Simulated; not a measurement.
# Reading a saddle point

A first-order saddle point of C2H4BrF, closed shell, PBE0-D4/def2-TZVP, with one imaginary mode of 1208i cm⁻¹:

```tsv
atom	x (Å)	y (Å)	z (Å)
Br1	-1.6979	-1.1631	1.3188
C2	-0.1749	-0.0062	-0.7905
H3	-0.2827	-0.9918	-1.2298
F4	-0.9729	0.8766	-1.2804
C5	0.7231	0.3337	0.2197
H6	0.8565	1.3924	0.4147
H7	1.5997	-0.3034	0.2924
H8	-0.0508	-0.1380	1.0552
```

Basis: def2-TZVPP and def2-QZVPP; cores frozen in the correlated methods. Filled d shells of the heavier atoms are correlated. The def2 sets are not built for correlating such inner shells, so the correlated values are less sure here. Extrapolation: Hartree–Fock as exp(−7.88 √X), correlation as X^−2.97.

Question: Which contacts change along the imaginary mode, and what lies on either side? (Judge from chemistry; the calculation decides.)

Answer: By the calculation: The step is C₂H₄BrF (CC(F)Br) → C₂H₃F (C=CF) + HBr, with the molecules in contact on both sides. Shortening one way: Br1–H8; lengthening the same way: Br1–C2, C5–H8.
```json
{"pair": "Br1–H8", "one side (Å)": "3.03", "saddle (Å)": "1.96", "other side (Å)": "1.43"}
{"pair": "Br1–C2", "one side (Å)": "1.96", "saddle (Å)": "2.85", "other side (Å)": "3.93"}
{"pair": "C5–H8", "one side (Å)": "1.09", "saddle (Å)": "1.23", "other side (Å)": "2.31"}
```

Question: Which side is lower, and how far does the saddle lie above each? (An estimate is asked for; the value comes from the calculation.)

Answer: The calculation gives: The side with Br1–C2, C5–H8 short is lower by 0.916 eV; the saddle lies 2.489 eV above it and 1.573 eV above the other (CCSD(T) at an estimated basis limit (MP2 extrapolated from triple and quadruple zeta, plus CCSD(T) − MP2 in triple zeta); electronic energies).

T1 diagnostic: at most 0.022.

For scale, one of the runs: CCSD(T)/def2-TZVPP, 197 basis functions, launched by `dft run in.yaml --threads 4 --pin off --events-out ev --progress --plain --max-ram 9574MiB`. Hardware: 4 CPU threads of an Arm Neoverse V2, shared host. Wall time 75 s; peak host memory 2.6 GiB.
